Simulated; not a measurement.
Results at the PBE0-D4/def2-TZVP geometry: size of the dipole moment (ωB97M-V/def2-TZVPP) 1.47 D; size of the dipole moment (B3LYP/def2-TZVPP) 1.45 D; ideal-gas entropy at 298 K and 1 bar (rigid rotor, harmonic PBE0-D4/def2-TZVP) 344 J/(mol·K).

Question: Which molecule gave them?
A. `C=C[Si](N)F`•
B. `[SiH3][O][InH]`•
C. `[SiH2][O][GeH3]`•
D. `N[Si](O)F`•

Answer: C. The others give `C=C[Si](N)F`•: 2.07, 2.07, 345; `[SiH3][O][InH]`•: 2.56, 2.48, 350; `N[Si](O)F`•: 2.00, 1.99, 315.

B3LYP here is the variant with VWN-RPA as its local correlation; programs differ in this.

Wall times of runs on species here: PBE0-D4/def2-TZVP vibrational analysis (4 runs), 64 s to 2.4 min each. They ran on 2 to 4 threads of AMD EPYC 7R13 or Arm Neoverse V2 (where recorded). Some shared hosts; development build.
